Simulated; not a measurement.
Energy difference 2 R1 → P1, each structure at its B3LYP-D3(BJ)/def2-TZVP stationary point, reached from a drawn start (curvature not checked).
R1: H2 (SMILES [H][H]), charge 0, multiplicity 1.
P1, H4 (SMILES [H][H].[H][H]) (charge 0, multiplicity 1):
```xyz
4

H      0.000     0.372    -1.705
H      0.000    -0.372    -1.705
H      0.000     0.000     1.333
H      0.000     0.000     2.077
```

P less R. No zero-point or thermal terms. One arrangement of each flexible species, with no search for the lowest. No counterpoise correction.

Codes used: unnamed code (Gaussian basis) for Hartree–Fock, density functionals and correlated methods. No computed number here is a measurement.

Total energies in hartree:

| structure | PBE/def2-TZVPPD | B3LYP/def2-TZVPPD | CCSD(T)/aug-cc-pVQZ |
|---|---|---|---|
| R1 | -1.166125 | -1.180021 | -1.173865 |
| P1 | -2.332489 | -2.359938 | -2.347897 |

Task: Work out the reaction energy at each level in kcal/mol (1 hartree = 627.50947 kcal/mol), and say how far PBE/def2-TZVPPD lies from CCSD(T)/aug-cc-pVQZ.

Result: 
- PBE/def2-TZVPPD: (-2.332489) − 2 × (-1.166125) = -0.000239 hartree = -0.15 kcal/mol
- B3LYP/def2-TZVPPD: (-2.359938) − 2 × (-1.180021) = 0.000104 hartree = 0.07 kcal/mol
- CCSD(T)/aug-cc-pVQZ: (-2.347897) − 2 × (-1.173865) = -0.000167 hartree = -0.10 kcal/mol
PBE/def2-TZVPPD less CCSD(T)/aug-cc-pVQZ: -0.05 kcal/mol. CCSD(T)/aug-cc-pVQZ is the level counted from, the highest shown, and no exact or measured value.

The program is an electronic-structure code.
